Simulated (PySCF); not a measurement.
AlCl3H3N, charge +1, multiplicity 2. Atoms are numbered in the order given.

```xyz
8

Al     0.0000     0.0000    -0.1373
Cl    -0.7854     1.8852     0.4727
Cl     2.0253    -0.2624     0.4727
Cl    -1.2399    -1.6228     0.4727
N      0.0000     0.0000    -2.1117
H      0.3423    -0.8835    -2.5136
H      0.5940     0.7382    -2.5136
H     -0.9363     0.1453    -2.5136
```
Charge +1, spin multiplicity 2.

Geometry optimised at r2SCAN-D4/def2-SVP. The multiplicity is an assumed one; no other spin state was optimised. The isomer is the one that the SMILES or the coordinates give; other isomers of the formula were not compared.

These are PBE/def2-TZVP (PySCF) values and carry that method's errors.

ESP charges are fitted to the potential on shells at 1.4 to 2.0 van der Waals radii. Atomic charges (e):

```tsv
atom	Mulliken	ESP fit	Löwdin	Mulliken spin
Al1	0.43	…	-1.18	-0.04
Cl2	0.03	…	0.52	0.35
Cl3	0.03	…	0.52	0.35
Cl4	0.03	…	0.52	0.35
N5	-0.47	…	-0.03	0.00
H6	0.31	…	0.21	0.00
H7	0.31	…	0.21	0.00
H8	0.31	…	0.21	0.00
```

What belongs in the gaps? (An estimate is asked for; the answer gives what the named calculation found.)


- Al1, ESP fit: 0.23
- Cl2, ESP fit: 0.10
- Cl3, ESP fit: 0.10
- Cl4, ESP fit: 0.10
- N5, ESP fit: -0.58
- H6, ESP fit: 0.35
- H7, ESP fit: 0.35
- H8, ESP fit: 0.35
